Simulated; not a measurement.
The numbers below are computed, except where a source is named.
Cm22+, configuration [Xe] 4f14 5d6 (the NIST ground configuration).

Code: a radial shooting solver on a logarithmic mesh with Libxc functionals. Model: scalar-relativistic Kohn-Sham, exchange-only LDA, spin-polarised, spherical densities, point nucleus; open shells are filled with parallel spins first (spin-orbit coupling, left out, can overturn this in heavy ions).

Energy parts (eV):
part                   energy
total              -844393.36
kinetic            1015253.86
electron-nucleus  -2120103.35
Hartree             273132.43
exchange            -12676.31

Orbitals (lengths in bohr, moments of r in powers of bohr; r(max) is where P^2 peaks):
orbital,occ.,eigenvalue (eV),<1/r>,<r^2>,r(max),<r^4>
1s up,1,-129400.9,133.3,0.0002311,0.007493,1.550e-07
1s down,1,-129400.9,133.3,0.0002311,0.007493,1.550e-07
2s up,1,-25013.34,31.40,0.003434,0.04514,0.00002079
2s down,1,-25012.18,31.40,0.003434,0.04514,0.00002078
2p up,3,-20530.10,25.51,0.003150,0.03910,0.00001986
2p down,3,-20529.06,25.51,0.003150,0.03910,0.00001986
3s up,1,-6779.158,11.52,0.02201,0.1281,0.0007312
3s down,1,-6778.492,11.52,0.02201,0.1282,0.0007310
3p up,3,-5548.283,9.880,0.02404,0.1321,0.0009035
3p down,3,-5547.584,9.881,0.02404,0.1321,0.0009033
3d up,5,-4556.257,9.122,0.02007,0.1081,0.0007004
3d down,5,-4555.306,9.121,0.02007,0.1081,0.0007003
4s up,1,-2135.746,5.056,0.1002,0.2843,0.01432
4s down,1,-2134.558,5.055,0.1002,0.2843,0.01431
4p up,3,-1733.167,4.392,0.1182,0.3060,0.02027
4p down,3,-1731.960,4.393,0.1181,0.3061,0.02022
4d up,5,-1355.237,3.974,0.1276,0.3083,0.02481
4d down,5,-1353.834,3.976,0.1274,0.3083,0.02470
4f up,7,-964.4664,3.645,0.1218,0.2643,0.02559
4f down,7,-963.0170,3.649,0.1214,0.2643,0.02536
5s up,1,-846.9455,2.388,0.3947,0.5768,0.2135
5s down,1,-841.7504,2.397,0.3931,0.5756,0.2120
5p up,3,-711.5869,2.091,0.4837,0.6370,0.3222
5p down,3,-705.7491,2.096,0.4825,0.6357,0.3212
5d up,5,-573.4146,1.843,0.5905,0.6963,0.4887
5d down,1,-567.3440,1.845,0.5905,0.6950,0.4899

The highest occupied level is 5d down at -567.34 eV. The density falls to 0.001 e/bohr^3 at r = 1.68 bohr.

Time and hardware: the run behind this took 0.38 s of wall time on one thread (processor not recorded).
